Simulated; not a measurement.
Reactions of `N[SiH]1BCC1`.

Computed with an electronic-structure code on PBE0-D4/def2-TZVP structures; ΔE is electronic, products minus reactants. CCSD(T)/CBS adds triple-zeta CCSD(T) − MP2 to the extrapolated MP2 energy (def2 sets, frozen cores). This one scheme is used for every species, atoms too. For atomizations the MP2-based limit and the directly extrapolated one differ by several kJ/mol either way, and by 10 to 25 for some Ge, Se and Sn compounds, so smaller differences from it don't rank the levels. Open shells (•) are unrestricted, without spin–orbit coupling. Spin–orbit coupling would lower the free atoms: a little for B, C, Si. One conformer a species, not always the lowest.

(1) Order these by ΔE at CCSD(T)/CBS, lowest first. (Best estimate.)
A. `N[SiH]1BCC1` → `CN1B[SiH]1C`
B. `N[SiH]1BCC1` + H₂ → `B1CC[SiH2]1` + NH₃
C. `N[SiH]1BCC1` → B• + 2 C• + 8 H• + N• + Si•
D. `N[SiH]1BCC1` + H₂S → `S[SiH]1BCC1` + NH₃
E. `N[SiH]1BCC1` + CH₄ → `C[SiH]1BCC1` + NH₃
F. `N[SiH]1BCC1` → `C=NB(C)[SiH3]`
G. `N[SiH]1BCC1` → `BN([SiH3])C=C`
H. `N[SiH]1BCC1` → `CN1CB[SiH2]1`

Largest T1 diagnostic: 0.015, for `C=NB(C)[SiH3]`.

## Answers

(1) G (-86.7 kJ/mol), A (-64.2 kJ/mol), F (-39.0 kJ/mol), D (-14.5 kJ/mol), B (+28.5 kJ/mol), E (+56.5 kJ/mol), H (+91.5 kJ/mol), C (+4762.2 kJ/mol).

Wall times of runs on species here: PBE0-D4/def2-TZVP relaxation (12 runs), 0.15 to 80 s each. They ran on 2 to 4 threads of various AMD EPYC, Arm Neoverse and Intel Xeon processors (where recorded), plus one NVIDIA H100 GPU for one of the runs. Some shared hosts and GPUs; development build.
